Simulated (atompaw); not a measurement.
## Pseudopotential generation for Re: PAW (atompaw), PBEsol, scalar-relativistic.

```
Element                 : Re
Generator               : atompaw 4.2.0.5
Type                    : PAW
Functional              : PBEsol
Relativity              : scalar-relativistic
Frozen core             : [Kr] 4d10 4f14
Valence charge          : 15
Reference configuration : 5s2 5p6 5d5 6s2 6p0
Partial waves           : 5s (bound): rc 1.50 bohr; 6s (bound): rc 1.50 bohr; 5p (bound): rc 1.55 bohr; 6p (bound, empty): rc 2.20 bohr; 5d (bound): rc 1.60 bohr; 5d channel at 1.05 Ry: rc 2.20 bohr
Local potential         : troulliermartins scheme with l = 3 at 0 Ry, radius 1.90 bohr
Core correction         : smooth core density matched at 1.65 bohr
Augmentation charge     : besselshape compensation charge, radius 2.15 bohr; PAW radius 2.20 bohr; waves and projectors: custom rrkj vanderbiltortho
```

All-electron outer shells of the reference configuration (PBEsol, scalar-relativistic, ld1.x):

```tsv
shell	level (eV)	outermost node (bohr)	outermost maximum (bohr)
4d	-255.17	0.21	0.44
5s	-85.29	0.52	0.93
5p	-47.03	0.56	1.06
4f	-42.34	–	0.41
6s	-5.98	1.24	2.57
5d	-5.40	0.62	1.43
6p	-1.29	1.48	3.61
```

(1) Does the generator finish with these settings?

## Answers

(1) No. atompaw 4.2.0.5 stopped with "atompaw: The overlap operator has at least one negative eigenvalue!": the overlap operator built from these waves and projectors is not positive definite.

Time and hardware: the atompaw run behind this lasted 8.3 s of wall time on one thread (processor not recorded).
